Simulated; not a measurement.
One start relaxed at several levels (unnamed code in def2-TZVP; correlated levels with the program's default frozen cores; the program runs unrestricted): OSc, multiplicity 4.

```xyz
2

Sc     0.0604    -0.0194    -0.8828
O     -0.0604     0.0194     0.8828
```
Charge 0, spin multiplicity 4.

CCSD(T) started from a stationary point reached with PBE0/def2-TZVP. Bonds are judged by distance (1.2 times the sum of covalent radii, 1.32 for bridging hydrogen, 1.5 where pieces are held stiffly; atoms across a flat four-ring of two O, N, S or halogen bridges, and doubly bridged s-block atoms, are not joined).

The multiplicity alone is fixed; the levels may sit in different spatial states.

```csv
level,first stationary point,lowering from it (kcal/mol),final structure,point group,O–Sc bonds (Å),lowest mode (cm⁻¹),"rough cost (core-s, shared machine)"
PBE,minimum,0.0,same bonds,C∞v,1.944,618,50
r2SCAN,minimum,0.0,same bonds,C∞v,1.943,631,100
B3LYP (VWN5),minimum,0.0,same bonds,C∞v,1.958,614,30
PBE0,minimum,0.0,same bonds,C∞v,1.945,627,50
CCSD(T),minimum,0.0,same bonds,C∞v,1.977,614,500 (from a pre-relaxed start)
```

PBE: At this level the state lies 79.3 kcal/mol above the end found at multiplicity 2.
PBE, r2SCAN, B3LYP (VWN5), PBE0: At the end point <S²> = 3.75.
r2SCAN: At this level the state lies 69.2 kcal/mol above the end found at multiplicity 2.
B3LYP (VWN5): At this level the state lies 68.1 kcal/mol above the end found at multiplicity 2.
PBE0: At this level the state lies 67.2 kcal/mol above the end found at multiplicity 2.
CCSD(T): At this level the state lies 76.1 kcal/mol above the end found at multiplicity 2.
CCSD(T): At the end point <S²> of the reference = 3.76.
CCSD(T): Frozen core orbitals: 6, fewer than the noble-gas cores hold.
